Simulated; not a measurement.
Total energies of `[CH3][SnH][C]#N` radical.

```xyz
8

C    -0.463    1.263   -0.008
Sn    0.783   -0.329   -0.729
C    -0.088   -2.107    0.051
N    -0.596   -3.081    0.405
H    -1.477    1.125   -0.379
H    -0.070    2.221   -0.344
H    -0.462    1.221    1.083
H     2.373   -0.313   -0.079
```

Total charge 0; spin multiplicity 2. Correlated methods include outer-core shells of Sn, which these sets cover unevenly. Sn takes the def2 core potential. The structure was optimised at the PBE0-D4/def2-TZVP level. Basis def2-TZVPP.

RPA on PBE orbitals: Hartree–Fock energy of these orbitals -345.83406 Eh, correlation -1.26706 Eh (frozen core).

```json
{"functional": "LDA (SPW92)", "energy without D4 (Eh)": "-346.13810", "D4 term (kJ/mol)": "–"}
{"functional": "PBE", "energy without D4 (Eh)": "-347.49510", "D4 term (kJ/mol)": "-15.1"}
{"functional": "revPBE", "energy without D4 (Eh)": "-347.68168", "D4 term (kJ/mol)": "-41.8"}
{"functional": "r2SCAN", "energy without D4 (Eh)": "-347.67199", "D4 term (kJ/mol)": "-3.6"}
{"functional": "B97M-V", "energy without D4 (Eh)": "-347.66174", "D4 term (kJ/mol)": "–"}
{"functional": "B3LYP", "energy without D4 (Eh)": "-347.74883", "D4 term (kJ/mol)": "-24.7"}
{"functional": "HSE06 (plane-wave form)", "energy without D4 (Eh)": "-347.50253", "D4 term (kJ/mol)": "-12.1"}
{"functional": "BHLYP", "energy without D4 (Eh)": "-347.51789", "D4 term (kJ/mol)": "-20.7"}
{"functional": "CAM-B3LYP", "energy without D4 (Eh)": "-347.58379", "D4 term (kJ/mol)": "-13.2"}
{"functional": "ωB97M-V", "energy without D4 (Eh)": "-347.56906", "D4 term (kJ/mol)": "–"}
```

Question: Give the same for BLYP, PBE0, r2SCANh, r2SCAN0, LC-ωPBE, ωB97X-V, B2PLYP, PBE-QIDH. (Best estimate.)

Answer: the program gave:
| functional | energy without D4 (Eh) | D4 term (kJ/mol) |
| --- | --- | --- |
| BLYP | -347.57263 | -32.8 |
| PBE0 | -347.51148 | -12.9 |
| r2SCANh | -347.65258 | -3.9 |
| r2SCAN0 | -347.62462 | -4.3 |
| LC-ωPBE | -347.60705 | – |
| ωB97X-V | -347.60816 | – |
| B2PLYP | -347.35263 | – |
| PBE-QIDH | -347.29519 | – |

B3LYP takes the VWN-RPA correlation (the form of Gaussian; ORCA's B3LYP/G). HSE06 is the plane-wave form, built on full-range PBE exchange. The double hybrids freeze the cores in their second-order part.

LC-ωPBE has ω = 0.4 bohr⁻¹.

Wall-clock times of runs on this molecule (8 atoms): LC-wPBE/def2-TZVPP single point, 2.7 s; PBE0-D4/def2-TZVPP single point, 2.7 s; B97M-V/def2-TZVPP single point, 6.5 s; wB97M-V/def2-TZVPP single point, 8.5 s; PBE0-D4/def2-TZVP relaxation, 18 s; PBE0-D4/def2-TZVP vibrational analysis, 76 s. They ran on 4 threads of Intel Xeon at 2.8 GHz. The hosts were shared, so the times are rough. The program was a development build.
